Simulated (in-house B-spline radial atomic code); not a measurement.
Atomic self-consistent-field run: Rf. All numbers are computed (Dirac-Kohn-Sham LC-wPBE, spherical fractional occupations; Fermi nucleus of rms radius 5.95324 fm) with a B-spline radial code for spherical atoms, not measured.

Command:
```bash
python run_scf.py task.json out
```
Settings (nuclear radius in fm, mass in u):
```
Z                104
configuration    [Rn] 5f14 6d2 7s2
hamiltonian      dirac
method           lc_wpbe
spin_polarised   False
nucleus          fermi
rms_radius       5.95324
atomic_mass      267.12179
speed_of_light   137.035999084
```

Output (hartree, bohr):
```
 radial grid: 88 intervals, B-splines of order 8, outer radius 85 bohr

 iter        energy (Eh)    residual
    1      -38707.581376    2.66e+00
    2      -38708.453174    3.59e-01
    3      -38711.731371    1.03e-01
    4      -38712.121519    4.45e-02
    5      -38712.110120    3.33e-02
    6      -38712.138997    1.31e-02
    7      -38712.145580    3.02e-03
    8      -38712.146356    2.28e-04
    9      -38712.146360    5.82e-05
   10      -38712.146360    1.27e-05
   11      -38712.146360    7.41e-07

 total energy                    -38712.14636
 kinetic                           51354.8562
 electron-nucleus                -103609.6677
 Hartree                           14147.4996
 exact exchange                      -22.4594
 exchange-correlation               -582.3751

 first-order corrections (not in the total)
   Gaunt                            66.4741
   retardation                      -6.8741
   frequency dependence             -1.7979
   self-energy                      59.3885
   Uehling                         -18.2920
   Wichmann-Kroll                    1.0984
   recoil                            0.0416

 orbital      occ     eigenvalue          <r>       <r^2>       <1/r>     <1/r^2>       r_max    small
 1s1/2      2.000     -5774.4254    0.0112469 0.000181408     155.801     74261.3    0.006357  1.71e-01
 2s1/2      2.000     -1133.0302    0.0462519  0.00261255     40.6844     13409.4     0.03977  4.13e-02
 2p1/2      2.000     -1099.5402    0.0366207  0.00173579     40.8688     4581.16     0.02713  4.17e-02
 2p3/2      4.000      -835.2715    0.0486337  0.00288777     26.3105     956.295     0.03777  3.32e-02
 3s1/2      2.000      -296.9696     0.121398    0.017049     14.5284     3246.08      0.1133  1.44e-02
 3p1/2      2.000      -281.0881        0.113   0.0150627     14.4839     1166.61      0.1039  1.44e-02
 3p3/2      4.000      -218.2861     0.134429   0.0210537       10.61     247.543      0.1247  1.19e-02
 3d3/2      4.000      -193.4020      0.11506   0.0155473     10.5129       140.3     0.09488  1.18e-02
 3d5/2      6.000      -181.7374     0.121118   0.0170999     9.84745     119.347      0.1002  1.12e-02
 4s1/2      2.000       -81.0929     0.261231   0.0772492     6.22222     926.495       0.251  5.48e-03
 4p1/2      2.000       -73.5555     0.257516   0.0757111     6.12441     331.254      0.2457  5.39e-03
 4p3/2      4.000       -56.2117      0.29763    0.100669     4.80332     71.7494      0.2845  4.42e-03
 4d3/2      4.000       -44.3890     0.290322   0.0970867     4.63225     39.4174      0.2708  4.20e-03
 4d5/2      6.000       -41.3877     0.301536    0.104499     4.39683     33.6395      0.2813  3.98e-03
 5s1/2      2.000       -19.3748     0.526292    0.309986     2.84177     263.952      0.5067  1.96e-03
 5p1/2      2.000       -16.1726     0.539445    0.327155     2.73246      91.093      0.5148  1.85e-03
 5p3/2      4.000       -11.5372     0.622579    0.435311     2.22085     19.8624      0.5907  1.47e-03
 4f5/2      6.000       -25.8171     0.282598   0.0925577     4.16815     20.8939       0.233  3.63e-03
 4f7/2      8.000       -24.9643     0.287904   0.0959125      4.0799     19.9152      0.2374  3.54e-03
 5d3/2      4.000        -6.8617     0.673922    0.515926     2.00309     9.86951        0.62  1.24e-03
 5d5/2      6.000        -6.1846     0.701524     0.55908     1.90627     8.38091       0.643  1.16e-03
 6s1/2      2.000        -3.0773      1.14854     1.47554     1.18653     54.5812       1.051  4.87e-04
 6p1/2      2.000        -2.0530      1.26221     1.79461     1.06674      16.403       1.126  4.02e-04
 6p3/2      4.000        -1.2892      1.54286     2.69498    0.840381      3.2051       1.343  2.66e-04
 5f5/2      6.000        -0.9308      0.92636     1.03223     1.42958     3.51678      0.7348  6.93e-04
 5f7/2      8.000        -0.8203     0.956011     1.10438       1.386     3.28313      0.7505  6.58e-04
 6d3/2      0.800        -0.0383      2.93574     11.3075    0.470305    0.626563       1.881  8.18e-05
 6d5/2      1.200        -0.0135       3.7129     20.3978    0.398562      0.4319       2.054  5.96e-05
 7s1/2      2.000        -0.3425      3.21249     11.7002    0.394321     5.67808       2.736  5.86e-05
```

Time taken, with all properties: 34 s on 1 thread of Intel(R) Xeon(R) 6975P-C, with other jobs on the host.

For the Dirac Hamiltonian the kinetic term is c α·p + (β - 1)c².

Caution: exact exchange at fractional occupations of open shells leaves self-interaction of up to several eV.
